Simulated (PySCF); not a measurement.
**From a computed spectrum to the compound**

A species of 9 atoms with charge 2 has these harmonic modes (BP86, small Gaussian bases with core potentials, PySCF 2.14.0):

```tsv
cm⁻¹	km/mol	symmetry
156	27.0	b1
250	0.0	a2
283	5.7	a1
369	11.4	b2
409	46.2	b1
476	27.3	b2
515	33.3	a1
809	15.2	b1
866	6.7	a1
980	1.8	b1
995	0.0	a2
1015	37.9	a1
1082	21.4	b2
1206	101.1	b2
1303	270.3	a1
1349	1.1	b2
1511	276.2	b2
1518	186.3	a1
3080	1.2	a1
3081	34.9	b2
3138	61.0	a1
```

**Question.** Which species is it, and in which structure?

**Answer.** [Gd(mal)]2+ (singlet in the valence; each metal's 4f electrons, 7 of them, lie in its core potential, out of spins and levels):
```xyz
9

Gd    0.0000    0.0000   -0.7718
O     1.3180    0.0000    0.8381
O    -1.3180    0.0000    0.8381
C     1.2310    0.0000    2.1546
C    -1.2310    0.0000    2.1546
C     0.0000    0.0000    2.8308
H     2.1981    0.0000    2.6985
H    -2.1981    0.0000    2.6985
H     0.0000    0.0000    3.9327
```
Ideal gas at 298.15 K and 1 bar: S = 347.7 J/(mol K), Cp = 92.3 J/(mol K), H − H(0 K) = 17.7 kJ/mol (rigid rotor, harmonic modes, spin degeneracy alone, that of the 4f electrons in the core included). An lcecp potential fixes the number of 4f electrons, so in runs with it no electron can move into or out of that shell.
 This is one of several that fit.

The PySCF run behind this (9 atoms in its input) took 4.2 min of wall time on 2 threads of Arm Neoverse N1. The host was shared with other jobs, which can slow a run.
